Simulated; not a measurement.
Start from `CBCBO` and change one atom or group to get `OB[CH2][AlH2]`.

PBE0-D4/def2-TZVP geometries, multiplicity 1. Each molecule was computed in one conformer, which needn't be the lowest.

```csv
property,`CBCBO`
HOMO–LUMO gap (PBE0/def2-TZVPP) / eV,7.42
HOMO energy (PBE0/def2-TZVPP) / eV,-8.45
LUMO energy (PBE/def2-TZVPP) / eV,-2.00
HOMO energy (ωB97M-V/def2-TZVPP) / eV,-10.76
HOMO–LUMO gap (PBE/def2-TZVPP) / eV,5.06
size of the dipole moment (PBE/def2-TZVPP) / D,2.05
```

What does the change do to each property? (Best estimate.)

The calculation gave: 
```csv
property,`OB[CH2][AlH2]`,shift
HOMO–LUMO gap (PBE0/def2-TZVPP) / eV,6.46,-0.96
HOMO energy (PBE0/def2-TZVPP) / eV,-7.89,0.56
LUMO energy (PBE/def2-TZVPP) / eV,-2.22,-0.22
HOMO energy (ωB97M-V/def2-TZVPP) / eV,-10.09,0.67
HOMO–LUMO gap (PBE/def2-TZVPP) / eV,4.43,-0.63
size of the dipole moment (PBE/def2-TZVPP) / D,0.95,-1.10
```

With PBE0 the HOMO rises by 0.56 eV and the LUMO falls by 0.40 eV, so the gap narrows by about 0.96 eV. PBE moves the HOMO by 0.41 eV and ωB97M-V by 0.67 eV. Dipoles are sizes alone; their direction can turn.

Positive LUMOs are unbound, so they and the gaps depend on the basis.

Wall times of runs on species here (10 to 13 atoms): PBE0-D4/def2-TZVPP single point (2 runs), 2.8 to 3.6 s each on 2 to 4 threads; PBE0-D4/def2-TZVP vibrational analysis, 2.6 min on 2 threads. The processor was Arm Neoverse V1. The hosts were shared, so the times are rough. The program was a development build.
